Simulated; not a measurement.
The numbers below are computed, except where a source is named.
Neutral meitnerium inside a hard spherical wall (all orbitals vanish at R), configuration held at [Rn] 5f14 6d7 7s2 and not refilled when levels cross. Code: a radial shooting solver on a logarithmic mesh with Libxc functionals. Model: scalar-relativistic Kohn-Sham, r2SCAN, spin-unpolarised, spherical densities, finite nucleus; meta-GGA in the generalised Kohn-Sham scheme; Fermi nuclear charge, rms radius 6.02 fm (estimated from 0.836 A^(1/3) + 0.57 fm). Eigenvalues in eV, with the zero of energy where the potential of the charges vanishes at infinity; a dash marks a level that is unbound or too diffuse for the functional's potential to be trusted. A positive occupied level is held by the wall or, in an anion where self-interaction has pushed it up, behind a barrier. The pressure on the wall is -dE/dV.

| R (bohr) | E (hartree) | kinetic (hartree) | e(6p) | e(5f) | e(7s) | e(6d) | e(7p, empty) | e(7d, empty) | pressure (GPa) |
|---|---|---|---|---|---|---|---|---|---|
| free | -43594.8718 | 56391.731 | -51.892 | -50.869 | -8.361 | -6.056 | - | - | 0 |
| 20 | -43594.8718 | 56391.731 | -51.892 | -50.869 | -8.361 | -6.056 | - | - | < 0.0001 |
| 15 | -43594.8718 | 56391.731 | -51.892 | -50.869 | -8.361 | -6.056 | -0.657 | 1.737 | < 0.0001 |
| 12 | -43594.8718 | 56391.732 | -51.891 | -50.869 | -8.360 | -6.055 | -0.621 | 2.569 | < 0.0001 |
| 8 | -43594.8706 | 56391.746 | -51.820 | -50.796 | -8.305 | -5.993 | -0.176 | 5.786 | 0.0648 |
| 6 | -43594.8484 | 56391.936 | -51.148 | -50.095 | -7.736 | -5.402 | 1.508 | 11.511 | 2.26 |
| 3.5 | -43593.7441 | 56397.690 | -41.357 | -39.178 | 4.596 | 4.244 | 23.697 | 52.530 | 361 |
| 2 | -43572.5174 | 56485.858 | 12.389 | 18.423 | 130.94 | 75.692 | 198.97 | 277.26 | 32100 |
| 1.5 | -43505.9697 | 56731.955 | 125.14 | 105.70 | 401.02 | 225.41 | 525.28 | 646.72 | 284000 |

Timing: 9 timed runs behind this needed 0.18 to 0.21 s of wall time each (median 0.18 s), on one thread of Intel Xeon Platinum 8488C. The hosts were shared with other jobs, which can slow a run.
